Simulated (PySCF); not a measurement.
Methyl buta-2,3-dienoate, C5H6O2.
Structure used (GFN2-xTB), in Å, numbered top down from 1:
```xyz
13
C5H6O2 angstrom
C      3.1466    0.6002    0.2615
C      1.9942    0.0388    0.3960
C      0.8159   -0.5086    0.5140
C     -0.3818    0.0575   -0.1325
O     -0.4263    1.0554   -0.8061
O     -1.4569   -0.7068    0.1377
C     -2.6827   -0.2804   -0.4332
H      3.4947    1.3529    0.9495
H      3.8125    0.3384   -0.5443
H      0.6566   -1.4094    1.0883
H     -3.4665   -0.8485    0.0613
H     -2.6885   -0.4798   -1.5072
H     -2.8223    0.7907   -0.2743
```

Method: PySCF 2.14.0, density-fitted response routines, TDDFT PBE0/def2-SVPD, vertical, gas phase, core orbitals frozen in the response.

Frontier orbitals with the atoms that hold most of them (Löwdin shares over 4%, at most four atoms; ? is withheld):

| orbital | ε (eV) | atoms |
| --- | --- | --- |
| LUMO+2 | 0.73 | C1 15%, C7 15%, C4 12%, C2 12% |
| LUMO+1 | -0.12 | C1 33%, C2 32%, C3 11%, H8 6% |
| LUMO | -1.23 | ? |
| HOMO | ? | O5 45%, C1 13%, C2 10%, C3 9% |
| HOMO-1 | -8.13 | ? |
| HOMO-2 | -8.52 | C2 28%, C1 28%, O5 26%, O6 4% |
| HOMO-3 | -8.84 | O6 46%, O5 25%, C7 11%, C4 7% |

(1) Which atoms hold the HOMO-1, and with what shares?

(2) Give the leading atoms of the LUMO.

(3) What is the HOMO energy, and the HOMO–LUMO gap?

Answers

(1) C3 (bonded to 2 C and H) 36%; C2 (bonded to 2 C) 29%; O5 (bonded to C) 10%; C1 (bonded to C and 2 H) 8%. By element: carbon 73% or more, oxygen 10% or more.

(2) C2 (bonded to 2 C) 26%; C4 (bonded to C and 2 O) 18%; C3 (bonded to 2 C and H) 17%; O5 (bonded to C) 13%. By element: carbon 60% or more, oxygen 13% or more.

(3) ε(HOMO) = -7.99 eV; the gap is 6.77 eV (0.2486 hartree).

**Question.** The HOMO–LUMO gap is 6.77 eV. Where does the response calculation put the lowest singlet, and from which orbitals?

**Answer.** S1 is at 4.97 eV (f = 0.0001), 1.80 eV below the gap, made of HOMO→LUMO (97%). Without the coupling terms of the response equations the lowest excitation would equal the gap.

**Question.** One configuration dominates each of S1, S2, S3 and S4. Which, and how do the shares of the two leading atoms of either orbital change from the occupied to the empty one?

**Answer.** 
- S1 (4.97 eV, f 0.0001), HOMO→LUMO (97%): O5 45% → 13%, C1 13% → at most 14%, C2 10% → 26%, C4 at most 10% → 18%
- S2 (5.46 eV, f 0.0003), HOMO-2→LUMO (95%): C2 28% → 26%, C1 28% → at most 14%, C4 at most 5% → 18%
- S3 (6.19 eV, f 0.0001), HOMO-1→LUMO+1 (97%): C3 36% → 11%, C2 29% → 32%, C1 8% → 33%
- S4 (6.32 eV, f 0.306), HOMO-1→LUMO (83%): C3 36% → 17%, C2 29% → 26%, C4 at most 8% → 18%

Löwdin shares depend on the basis, the more so with diffuse functions.

One conformer stands for the species.

Cost: the TDDFT PBE0/def2-SVPD run behind this (13 atoms in its input) needed 22 s (wall time) on one thread of Arm Neoverse V2, with a peak memory of 0.73 GiB. The host was shared, so the time is rough.
